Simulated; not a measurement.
```xyz
15

C    -0.2564    2.5063   -0.8356
O    -0.4970    1.2452   -1.4164
Sn   -0.6962   -0.3405   -0.2939
N    -0.3461   -1.9814   -1.3898
O     0.7974   -0.1233    0.9523
C     1.0711   -1.1156    1.9100
H     0.6173    2.5004   -0.1743
H    -1.1194    2.8703   -0.2611
H    -0.0699    3.2199   -1.6433
H    -2.1889   -0.4182    0.5295
H    -1.1660   -2.3678   -1.8384
H     0.3675   -1.8479   -2.0947
H     1.2573   -2.0972    1.4556
H     0.2583   -1.2279    2.6417
H     1.9710   -0.8223    2.4586
```

The species carries charge 0 and has multiplicity 1. Sn: def2 effective core potential.

**Question.** List the ωB97M-V/def2-TZVPP orbital energies in eV. (An estimate is asked.)

**Answer.** The calculation gave: Occupied: -525.56, -525.54, -394.39, -282.38, -282.29, -143.27, -97.87, -97.85, -97.83, -32.20, -31.92, -31.59, -31.41, -31.40, -29.95, -29.34, -26.03, -21.30, -21.04, -17.25, -15.99, -15.14, -14.83, -14.82, -14.54, -14.12, -13.87, -12.56, -10.84, -10.57, -10.23, -10.02, -9.93. Lowest empty: 1.37, 1.75, 1.86, 2.91, 3.28, 3.77, 3.99, 4.62.

Wall-clock time of a run on this molecule (15 atoms): wB97M-V/def2-TZVPP single point, 14 s. It ran on one NVIDIA H100 GPU, with 2 threads of AMD EPYC 7R13. The host and GPU were shared with other jobs. The program was a development build.
